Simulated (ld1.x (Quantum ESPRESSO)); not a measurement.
**PBE TM dataset for arsenic, scalar-relativistic all-electron reference.**

```json
{
 "Element": "As",
 "Generator": "ld1.x (Quantum ESPRESSO) 7.5",
 "Type": "norm-conserving Troullier–Martins (Kleinman–Bylander form)",
 "Functional": "PBE",
 "Relativity": "scalar-relativistic",
 "Frozen core": "[Ar]",
 "Valence charge": "15",
 "Reference configuration": "3d10 4s2 4p2.5 (charge +0.5)",
 "Partial waves": "4p (bound): rc 2.05 bohr; 3d (bound): rc 0.65 bohr; 4s (bound): rc 1.75 bohr",
 "Local potential": "the s channel",
 "Core correction": "none"
}
```

All-electron outer shells of the reference configuration (PBE, scalar-relativistic, ld1.x):

| shell | level (eV) | outermost node (bohr) | outermost maximum (bohr) |
| --- | --- | --- | --- |
| 3p | -138.31 | 0.22 | 0.52 |
| 3d | -45.27 | – | 0.47 |
| 4s | -18.74 | 0.73 | 1.61 |
| 4p | -9.09 | 0.78 | 1.95 |

(1) Does this generation succeed?

Results:

(1) No. ld1.x (Quantum ESPRESSO) 7.5 stopped with "run_pseudo: Errors in PS-KS equation": the pseudo-atom solver did not find the valence states with the expected number of nodes, which is the usual sign of a ghost state.

Time and hardware: the run behind this lasted 1.4 s of wall time on one thread (processor not recorded).
